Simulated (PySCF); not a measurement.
Isomers of C7H14Si2, mass 154.063 u with the commonest isotopes. Level of theory: PBE0/pcSseg-1 in PySCF (dipole) on a GFN2-xTB geometry, gas phase. One conformer each, none proved a minimum here; rigid rotors.

Problem. Order these by dipole moment, smallest first.
A. `[CH:1]#[C:2][C@@:3]1([CH3:4])[CH2:5][Si@H:6]([CH2:7][CH3:8])[SiH2:9]1` with C5–Si6–C7–C8 68°, C2–C3–C5–Si6 98°, C3–C5–Si6–C7 132°, C5–Si6–Si9–C3 -11°, C2–C3–Si9–Si6 -101°
B. `[CH2:1]=[CH:2][SiH2:3][C@@H:4]([CH3:5])[C:6]1=[CH:7][SiH2:8][CH2:9]1` with C1–C2–Si3–C4 -142°, C2–Si3–C4–C5 -176°, Si3–C4–C6–C7 99°
C. `[CH2:1]=[CH:2][C@@H:3]([CH3:4])[C:5]1=[CH:6][SiH2:7][CH2:8][SiH2:9]1` with C1–C2–C3–C4 124°, C2–C3–C5–C6 118°
D. `[CH3:1][C:2]#[C:3][CH2:4][C@H:5]1[CH2:6][CH2:7][SiH2:8][SiH2:9]1` with C3–C4–C5–C6 -61°, C4–C5–C6–C7 177°, C5–C6–C7–Si8 -53°, C6–C7–Si8–Si9 28°, C7–Si8–Si9–C5 -2°

Solution. C (0.30 D), B (0.54 D), D (0.73 D), A (1.51 D).

Problem. Order these by radius of gyration √(Σ m r²/M), smallest first.
A. `[CH2:1]=[CH:2][C@H:3]1[SiH2:4][CH:5]=[C:6]1[CH2:7][CH2:8][SiH3:9]` with C1–C2–C3–Si4 123°, C5–C6–C7–C8 107°, C6–C7–C8–Si9 -177°
B. `[CH:1]#[C:2][C@@:3]1([CH3:4])[CH2:5][Si@H:6]([CH2:7][CH3:8])[SiH2:9]1` with C5–Si6–C7–C8 68°, C2–C3–C5–Si6 98°, C3–C5–Si6–C7 132°, C5–Si6–Si9–C3 -11°, C2–C3–Si9–Si6 -101°
C. `[CH2:1]=[CH:2][C@@H:3]([CH3:4])[C:5]1=[CH:6][SiH2:7][CH2:8][SiH2:9]1` with C1–C2–C3–C4 124°, C2–C3–C5–C6 118°
D. `[CH3:1][C:2]#[C:3][CH2:4][C@H:5]1[CH2:6][CH2:7][SiH2:8][SiH2:9]1` with C3–C4–C5–C6 -61°, C4–C5–C6–C7 177°, C5–C6–C7–Si8 -53°, C6–C7–Si8–Si9 28°, C7–Si8–Si9–C5 -2°

Solution. C (2.391 Å), B (2.416 Å), D (2.476 Å), A (2.655 Å).

Problem. Order these by rotational constant B, largest first.
A. `[CH2:1]=[CH:2][C@@H:3]([CH3:4])[C:5]1=[CH:6][SiH2:7][CH2:8][SiH2:9]1` with C1–C2–C3–C4 124°, C2–C3–C5–C6 118°
B. `[CH3:1][C:2]#[C:3][CH2:4][C@H:5]1[CH2:6][CH2:7][SiH2:8][SiH2:9]1` with C3–C4–C5–C6 -61°, C4–C5–C6–C7 177°, C5–C6–C7–Si8 -53°, C6–C7–Si8–Si9 28°, C7–Si8–Si9–C5 -2°
C. `[CH2:1]=[CH:2][SiH2:3][C@@H:4]([CH3:5])[C:6]1=[CH:7][SiH2:8][CH2:9]1` with C1–C2–Si3–C4 -142°, C2–Si3–C4–C5 -176°, Si3–C4–C6–C7 99°
D. `[CH:1]#[C:2][C@@:3]1([CH3:4])[CH2:5][Si@H:6]([CH2:7][CH3:8])[SiH2:9]1` with C5–Si6–C7–C8 68°, C2–C3–C5–Si6 98°, C3–C5–Si6–C7 132°, C5–Si6–Si9–C3 -11°, C2–C3–Si9–Si6 -101°
E. `[CH2:1]=[CH:2][C@H:3]1[SiH2:4][CH:5]=[C:6]1[CH2:7][CH2:8][SiH3:9]` with C1–C2–C3–Si4 123°, C5–C6–C7–C8 107°, C6–C7–C8–Si9 -177°

Solution. C (765.2 MHz), A (702.6 MHz), D (665.4 MHz), B (639.6 MHz), E (596.3 MHz).

```csv
SMILES,point group,Ia (u·Å²),Ib (u·Å²),Ic (u·Å²),κ,μa (D),μb (D),μc (D)
CC#CC[C@H]1CC[SiH2][SiH2]1,C1,286.28,790.11,812.54,-0.97,0.43,0.18,0.56
C=C[SiH2][C@@H](C)C1=C[SiH2]C1,C1,325.67,660.42,880.07,-0.61,0.45,0.26,0.15
C=C[C@@H](C)C1=C[SiH2]C[SiH2]1,C1,262.03,719.31,779.69,-0.92,0.22,0.09,0.19
C#C[C@@]1(C)C[Si@H](CC)[SiH2]1,C1,252.15,759.47,786.98,-0.97,1.36,0.25,0.60
C=C[C@H]1[SiH2]C=C1CC[SiH3],C1,268.19,847.47,1055.86,-0.83,0.18,0.23,0.00
```

Timing: 5 timed runs behind this (PBE0/pcSseg-1 NMR shielding; inputs of 23 atoms) took 68 s to 2.2 min of wall time each (median 1.8 min), on one thread of various Arm Neoverse and Intel Xeon processors. The hosts were shared, so the times are rough.
